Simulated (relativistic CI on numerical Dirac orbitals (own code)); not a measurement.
# Energy levels of Hs LIII

These numbers are calculated, not measured: Dirac-Coulomb-Breit CI, separate exchange-only KLI orbitals for each configuration, model QED, unscaled Slater integrals (own radial code, finite nucleus).

Configuration list (outside the closed core [Ar] 3d10): 4s²4p⁶4d¹⁰4f¹⁰, 4s²4p⁶4d⁹4f¹¹, 4s²4p⁶4d⁸4f¹², 4s²4p⁶4d¹⁰4f⁹5s, 4s²4p⁵4d¹⁰4f¹¹, 4s²4p⁶4d¹⁰4f⁸5s², 4s²4p⁶4d¹⁰4f⁹5p, 4s²4p⁶4d¹⁰4f⁸5s5p, 4s²4p⁶4d⁹4f¹⁰5s, 4s²4p⁴4d¹⁰4f¹², 4s4p⁶4d¹⁰4f¹¹, 4s²4p⁵4d⁹4f¹², 4p⁶4d¹⁰4f¹², 4s4p⁶4d⁹4f¹², 4p⁶4d¹⁰4f¹¹5s, 4p⁶4d¹⁰4f¹¹5p, 4p⁶4d¹⁰4f¹⁰5s². Levels of other configurations are missing.

The lowest level is 4s²4p⁶4d¹⁰4f¹⁰ ⁵I8, with 50 % of that term; Hund's rules for 4s²4p⁶4d¹⁰4f¹⁰ give ⁵I with J = 8, in agreement.

```csv
No.,Configuration,Term,J,E (cm⁻¹),%,Landé g
1,4s²4p⁶4d¹⁰4f¹⁰,⁵I,8,0,50,1.163
2,4s²4p⁶4d¹⁰4f¹⁰,³G,5,62296,47,1.160
3,4s²4p⁶4d¹⁰4f¹⁰,³D,2,71056,29,1.164
4,4s²4p⁶4d¹⁰4f¹⁰,³H,6,107622,48,1.158
5,4s²4p⁶4d¹⁰4f¹⁰,³F,4,122667,50,1.177
6,4s²4p⁶4d¹⁰4f¹⁰,³F,4,130056,38,1.126
7,4s²4p⁶4d¹⁰4f¹⁰,¹D,2,181825,28,1.152
8,4s²4p⁶4d¹⁰4f¹⁰,⁵I,7,243744,72,1.124
9,4s²4p⁶4d¹⁰4f¹⁰,⁵I,8,277208,39,1.093
10,4s²4p⁶4d¹⁰4f¹⁰,³P,0,277840,55,
11,4s²4p⁶4d¹⁰4f¹⁰,⁵F,5,302945,37,1.135
12,4s²4p⁶4d¹⁰4f¹⁰,³G,4,305258,38,1.059
13,4s²4p⁶4d¹⁰4f¹⁰,⁵G,6,311472,39,1.191
14,4s²4p⁶4d¹⁰4f¹⁰,⁵F,3,317356,40,1.216
15,4s²4p⁶4d¹⁰4f¹⁰,³D,1,317613,53,0.584
16,4s²4p⁶4d¹⁰4f¹⁰,³L,9,318201,79,1.081
17,4s²4p⁶4d¹⁰4f¹⁰,⁵S,2,319961,36,1.343
18,4s²4p⁶4d¹⁰4f¹⁰,⁵G,5,340416,48,1.227
19,4s²4p⁶4d¹⁰4f¹⁰,³I,7,342214,51,1.058
20,4s²4p⁶4d¹⁰4f¹⁰,³M,10,349708,82,1.073
21,4s²4p⁶4d¹⁰4f¹⁰,⁵D,4,354415,30,1.127
22,4s²4p⁶4d¹⁰4f¹⁰,³F,3,354693,45,1.028
23,4s²4p⁶4d¹⁰4f¹⁰,¹I,6,371615,33,1.023
24,4s²4p⁶4d¹⁰4f¹⁰,³G,5,377428,30,1.027
25,4s²4p⁶4d¹⁰4f¹⁰,⁵D,3,387050,41,1.264
26,4s²4p⁶4d¹⁰4f¹⁰,³H,4,389366,35,1.007
27,4s²4p⁶4d¹⁰4f¹⁰,³H,6,390075,27,1.064
28,4s²4p⁶4d¹⁰4f¹⁰,¹D,2,391046,33,1.046
29,4s²4p⁶4d¹⁰4f¹⁰,³K,8,403081,40,1.039
30,4s²4p⁶4d¹⁰4f¹⁰,¹K,7,423315,35,1.044
31,4s²4p⁶4d¹⁰4f¹⁰,⁵D,1,432801,45,1.351
32,4s²4p⁶4d¹⁰4f¹⁰,³F,2,434046,55,0.901
33,4s²4p⁶4d¹⁰4f¹⁰,¹G,4,436314,32,0.995
34,4s²4p⁶4d¹⁰4f¹⁰,³G,3,440708,38,0.942
35,4s²4p⁶4d¹⁰4f¹⁰,³H,5,453625,45,1.041
36,4s²4p⁶4d¹⁰4f¹⁰,⁵I,6,513783,63,1.080
37,4s²4p⁶4d¹⁰4f¹⁰,³G,4,520965,48,1.046
38,4s²4p⁶4d¹⁰4f¹⁰,³I,6,529644,41,1.013
39,4s²4p⁶4d¹⁰4f¹⁰,³F,3,537679,50,1.046
40,4s²4p⁶4d¹⁰4f¹⁰,³P,0,537822,94,
41,4s²4p⁶4d¹⁰4f¹⁰,⁵I,5,548904,35,1.095
42,4s²4p⁶4d¹⁰4f¹⁰,³D,2,552372,38,1.110
43,4s²4p⁶4d¹⁰4f¹⁰,³P,1,558031,51,1.077
44,4s²4p⁶4d¹⁰4f¹⁰,³I,7,559099,29,1.043
45,4s²4p⁶4d¹⁰4f¹⁰,⁵I,4,560047,29,0.988
```

Energies count from the lowest computed level.

The mean weight of the leading LS term, summed over parents, in these 45 levels is 44 %, and that of the leading jj configuration (from the same eigenvectors) 94 %, so jj coupling describes them better and the LS labels are nominal.

At this charge energies of transitions that change n are usually good to better than 1 %, and those within a shell (Δn = 0) to a few per cent.

LS names give the leading component of a level, which can be under half, so a name can repeat, a term be missing and a line seem to break the LS rules.

Cost: the run behind this needed 26 s of wall time on one thread (processor not recorded).
